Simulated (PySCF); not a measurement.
FmH: f occupation and spin

Unrestricted PBE0; Fm cc-pVDZ-X2C, H cc-pVDZ-DK; spin-free X2C with a Gaussian nucleus (PySCF 2.14). The search starts from ions with several 5f fillings and holds each by maximum overlap.

The lowest solution of each spin and filling, followed along the bond (rough minima from three points):

| 2Ms+1 | 5f population | ⟨S²⟩ at the start | R at minimum (Å) | Te (eV) |
| --- | --- | --- | --- | --- |
| 4 | 12.02 | 3.75 | 2.08 | 0.00 |
| 2 | 12.04 | 1.71 | 2.06 | 0.03 |

Solutions at the starting distance of 1.990 Å, counted from the lowest; the search is not exhaustive:

```json
{"2Ms+1": "4", "5f population": "12.02", "E (eV)": "0.00", "⟨S²⟩": "3.75", "⟨Lz²⟩": "9.0", "μ (D)": "-2.81"}
{"2Ms+1": "2", "5f population": "12.04", "E (eV)": "0.03", "⟨S²⟩": "1.71", "⟨Lz²⟩": "9.0", "μ (D)": "-2.57"}
{"2Ms+1": "4", "5f population": "11.97", "E (eV)": "0.12", "⟨S²⟩": "3.75", "⟨Lz²⟩": "9.4", "μ (D)": "-2.73"}
{"2Ms+1": "4", "5f population": "11.98", "E (eV)": "0.12", "⟨S²⟩": "3.75", "⟨Lz²⟩": "10.0", "μ (D)": "-2.75"}
{"2Ms+1": "2", "5f population": "11.99", "E (eV)": "0.21", "⟨S²⟩": "1.76", "⟨Lz²⟩": "10.0", "μ (D)": "-2.66"}
{"2Ms+1": "2", "5f population": "12.26", "E (eV)": "1.35", "⟨S²⟩": "1.70", "⟨Lz²⟩": "9.0", "μ (D)": "-3.25"}
{"2Ms+1": "2", "5f population": "12.57", "E (eV)": "1.87", "⟨S²⟩": "1.18", "⟨Lz²⟩": "4.3", "μ (D)": "-3.37"}
{"2Ms+1": "4", "5f population": "11.33", "E (eV)": "2.07", "⟨S²⟩": "3.75", "⟨Lz²⟩": "11.7", "μ (D)": "-1.23"}
{"2Ms+1": "4", "5f population": "12.02", "E (eV)": "2.10", "⟨S²⟩": "3.76", "⟨Lz²⟩": "10.0", "μ (D)": "-0.84"}
{"2Ms+1": "4", "5f population": "11.01", "E (eV)": "2.39", "⟨S²⟩": "3.76", "⟨Lz²⟩": "9.0", "μ (D)": "-2.15"}
{"2Ms+1": "6", "5f population": "11.26", "E (eV)": "3.51", "⟨S²⟩": "8.75", "⟨Lz²⟩": "12.4", "μ (D)": "-0.12"}
{"2Ms+1": "6", "5f population": "11.00", "E (eV)": "3.78", "⟨S²⟩": "8.75", "⟨Lz²⟩": "10.0", "μ (D)": "-1.20"}
{"2Ms+1": "4", "5f population": "12.82", "E (eV)": "4.48", "⟨S²⟩": "3.77", "⟨Lz²⟩": "4.0", "μ (D)": "1.75"}
```

Partly filled real f orbitals mix terms, so no term symbols are given. A population far from a whole number shows f orbitals mixing with d and ligand orbitals, not a clean configuration. A positive dipole means Fm(−)H(+).

Spin–orbit coupling is left out, which matters for elements this heavy, above all for dissociation energies. Counting both spins, an empty level lies below a filled one in some of these solutions, because spin and occupation are held. With d or f electrons several states lie close, and the lowest PBE0 determinant need not be the measured ground state.

Cost: a run of the PySCF calculation behind this (2 atoms in its input) took 9.6 min of wall time on 2 threads of Arm Neoverse V1. The host was shared, so the time is rough.
